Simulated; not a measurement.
Reactions of `O=CB[SiH3]`.

Isolated molecules relaxed with PBE0-D4/def2-TZVP; ΔE leaves out vibrations. CBS: MP2 limit from def2 TZ/QZ plus the TZ coupled-cluster correction, frozen cores. This one scheme is used for every species. For Se outer-core shells are correlated without core-valence functions, which leaves a few kJ/mol of doubt a bond. Scalar relativity is left out up to krypton. One conformer a species, not always the lowest. Close contacts that the SMILES don't draw, and that count in the energies: H···Al 1.92 Å in `[CH3][Al]1[BH][SiH2]1`; H···Al 1.90 Å in `[SiH3][Al]1[BH][SiH2]1`.

| reaction | MP2/CBS(def2) (kJ/mol) |
| --- | --- |
| `O=CB[SiH3]` + `[CH3][Al]1[BH][SiH2]1` → `[SiH3][Al]1[BH][SiH2]1` + `CBC=O` | -31 |
| `O=CB[SiH3]` + `O[SiH2]F` → `F[SiH2]O[SiH3]` + `BC=O` | -120 |
| `O=CB[SiH3]` + `O[SiH2][AlH2]` → `[AlH2][SiH2]O[SiH3]` + `BC=O` | -121 |
| `O=CB[SiH3]` → `O[SiH]1BC1` | -132 |
| `O=CB[SiH3]` + `C[SeH]` → `C[Se]B[SiH3]` + `C=O` | -119 |
| `O=CB[SiH3]` + `CNC` → `CN(C)B[SiH3]` + `C=O` | -167 |
| `O=CB[SiH3]` + `NBO` → `NBO[SiH3]` + `BC=O` | -106 |
| `O=CB[SiH3]` + `[CH3][Al]([CH3])[CH2]O` → `CBC=O` + `[CH3][Al]([SiH3])[CH2]O` | -30 |

(1) Give the CCSD(T)/CBS values in the same order. (Estimate.)

Largest T1 diagnostic: 0.021, for `BC=O`.

Results:

(1) The calculation gave: -34, -113, -113, -112, -113, -164, -99, -34 kJ/mol.

Wall-clock times of runs on species here (4 to 15 atoms): PBE0-D4/def2-TZVP relaxation (19 runs), 4.1 s to 2.2 min each; PBE0-D4/def2-TZVP vibrational analysis (16 runs), 4 s to 5.1 min each. They ran on 2 to 4 threads of various AMD EPYC, Arm Neoverse and Intel Xeon processors (where recorded). Some hosts were shared, and the program was a development build.
